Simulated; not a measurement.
Consider the substitution at a C–Si bond: `C=NC[SiH2]C` + `C[N](C)[Hf]([OH])([Cl])[N](C)C` → `C[O][Hf]([Cl])([N](C)C)[N](C)C` + `C=NC[SiH3]`.

Calculated with an electronic-structure code (gas phase, PBE0-D4/def2-TZVP geometries, no zero-point term in ΔE). CCSD(T)/CBS adds triple-zeta CCSD(T) − MP2 to the extrapolated MP2 energy (def2 sets, frozen cores). Functionals use def2-TZVPP. HSE06 is defined as in plane-wave codes. def2 core potentials past Kr. For Hf outer-core shells are correlated without core-valence functions, which leaves a few kJ/mol of doubt a bond. Each species was taken in one conformer, which may not be the lowest.

`C=NC[SiH2]C`:

```xyz
14

C    -2.447   -0.460    0.267
N    -1.239   -0.786    0.412
C    -0.377   -0.773   -0.737
Si    0.872    0.642   -0.571
C     1.853    0.494    1.009
H    -2.887   -0.198   -0.706
H    -3.101   -0.437    1.137
H    -0.919   -0.682   -1.693
H     0.197   -1.706   -0.761
H     1.768    0.597   -1.762
H     0.119    1.928   -0.604
H     2.442   -0.426    1.015
H     2.538    1.337    1.127
H     1.179    0.470    1.867
```

`C[N](C)[Hf]([OH])([Cl])[N](C)C`:

```xyz
22

C    -1.744    1.222    1.987
N    -0.614    0.723    1.238
C     0.646    1.039    1.857
Hf   -1.072   -0.273   -0.465
O    -1.985    0.871   -1.727
Cl   -2.382   -2.182    0.159
N     0.686   -0.839   -1.274
C     1.308   -0.488   -2.524
C     1.447   -1.802   -0.510
H    -2.692    0.958    1.499
H    -1.722    2.318    2.084
H    -1.783    0.795    2.999
H     0.720    0.610    2.867
H     0.788    2.126    1.955
H     1.475    0.649    1.263
H    -2.480    1.661   -1.923
H     2.297   -0.034   -2.368
H     0.692    0.228   -3.071
H     1.451   -1.370   -3.165
H     2.440   -1.414   -0.240
H     1.591   -2.740   -1.064
H     0.934   -2.059    0.425
```

`C[O][Hf]([Cl])([N](C)C)[N](C)C`:

Z-matrix (Å, degrees):
```
Hf
C 1 2.939
C 1 3.174 2 76.4
N 1 2.030 2 94.6 3 7.7
C 1 3.165 2 46.3 3 -112.3
O 1 1.917 2 135.0 3 -117.7
Cl 1 2.399 2 93.7 3 115.9
C 1 2.956 2 118.7 3 18.3
N 1 2.019 2 26.5 3 -111.0
H 2 1.100 1 125.8 3 30.9
H 2 1.098 1 72.6 3 -67.9
H 2 1.099 1 124.4 3 -166.7
H 3 1.100 1 122.8 2 -128.7
H 3 1.092 1 82.2 2 -22.7
H 3 1.100 1 123.4 2 83.7
H 5 1.100 1 123.9 2 73.4
H 5 1.099 1 122.1 2 -74.1
H 5 1.092 1 82.1 2 179.7
C 6 1.389 1 164.3 2 145.7
H 8 1.098 1 72.9 2 154.5
H 8 1.099 1 125.3 2 55.9
H 8 1.100 1 125.0 2 -106.2
H 19 1.096 6 111.1 1 -25.8
H 19 1.095 6 110.6 1 94.7
H 19 1.095 6 110.3 1 -145.8
```

`C=NC[SiH3]`:

Z-matrix (Å, degrees):
```
C
N 1 1.436
Si 1 1.892 2 109.5
H 1 1.095 2 109.0 3 -116.7
H 1 1.102 2 113.6 3 122.8
C 2 1.259 1 118.6 3 -110.8
H 3 1.484 1 110.5 2 -58.1
H 3 1.487 1 109.5 2 62.6
H 3 1.488 1 108.9 2 -178.2
H 6 1.089 2 119.2 1 178.4
H 6 1.099 2 123.3 1 -1.8
```

Task: Is it downhill or uphill in electronic energy at CCSD(T)/CBS, and by how much? (Estimate.)

Result: the program gave: Uphill: ΔE = +22.4 kcal/mol.

Task: What do these levels give: LDA (SPW92), revPBE-D4, r2SCAN0-D4, HSE06-D4, BHLYP-D4, ωB97X-V, r2SCANh, HF/def2-SVP, CCSD/def2-SVP, HF/def2-TZVPP, CCSD(T)/def2-TZVPP, MP2/def2-QZVPP? (Best estimate.)

Result: Computed: LDA (SPW92) 21.8, revPBE-D4 21.3, r2SCAN0-D4 22.6, HSE06-D4 21.9, BHLYP-D4 20.5, ωB97X-V 21.0, r2SCANh 22.5, HF/def2-SVP 15.4, CCSD/def2-SVP 16.1, HF/def2-TZVPP 18.3, CCSD(T)/def2-TZVPP 20.9, MP2/def2-QZVPP 23.4 kcal/mol.

Largest T1 diagnostic among the species: 0.014.

From BLYP to BHLYP (50 % exact exchange), in def2-TZVPP and without D4, ΔE moves by +1.0 kcal/mol. In def2-TZVPP, CCSD(T) changes the Hartree–Fock value by +2.5 kcal/mol (the triples alone add +0.1 kcal/mol) and MP2 changes it by +4.2 kcal/mol. At CCSD(T), def2-SVP lies −6.4 kcal/mol from the extrapolated value and def2-TZVPP −1.5 kcal/mol.

Wall times of runs on species here (11 to 25 atoms): revPBE-D4/def2-TZVPP single point (4 runs), 2.1 to 9.5 s each on 2 to 4 threads, plus one NVIDIA H100 GPU for 2 of the runs; BHLYP-D4/def2-TZVPP single point (4 runs), 2.8 to 15 s each on 2 to 4 threads, plus one NVIDIA H100 GPU for 2 of the runs; CCSD(T)/def2-SVP single point (4 runs), 3.3 to 12 s each on 2 to 4 threads, plus one NVIDIA H100 GPU for 2 of the runs; wB97X-V/def2-TZVPP single point (4 runs), 4.1 to 21 s each on 2 to 4 threads, plus one NVIDIA H100 GPU for 2 of the runs; PBE0-D4/def2-TZVP relaxation (4 runs), 32 s to 5.1 min each on 2 to 4 threads, plus one NVIDIA H100 GPU for 2 of the runs; CCSD(T)/def2-TZVPP single point (4 runs), 44 s to 7.4 min each on 2 to 4 threads, plus one NVIDIA H100 GPU for 2 of the runs. They ran on various AMD EPYC and Arm Neoverse processors (where recorded). Some hosts and some GPUs were shared with other jobs. The program was a development build.
